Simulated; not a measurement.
```yaml
crystal:
  periodic: [false, false, false]
  atoms:
    - {symbol: N, position_ang: [1.817028, -1.347485, 1.163476]}
    - {symbol: C, position_ang: [1.001607, -0.757624, 0.607157]}
    - {symbol: Ge, position_ang: [-0.350838, 0.236422, -0.279970]}
    - {symbol: F, position_ang: [-1.525259, -0.850215, -0.860446]}
    - {symbol: F, position_ang: [0.340255, 0.992951, -1.639031]}
    - {symbol: Cl, position_ang: [-1.240693, 1.661953, 0.962613]}
basis:
  gaussian: {orbitals: aug-pcseg-2}
total_charge: -1
magnetization: {spin_polarized: true, initial_magnetization: 1}
hamiltonian: {xc: {name: HF}}
correlation: {method: mp2, frozen_orbitals: {N: 9}}
scf: {lower_state_search: full}
```

```sh
$ dft run in.yaml --threads 4 --pin off --events-out ev --progress --plain --max-ram 10444MiB
```

Output, abridged:

```
Functional definition: HF
Error: "frozen_orbitals" has no count for C
```

(1) Something in this input is off. What?

Answers

(1) Frozen orbitals are typed for one element alone, and the program wants a count for each. The input was rejected before any iteration.
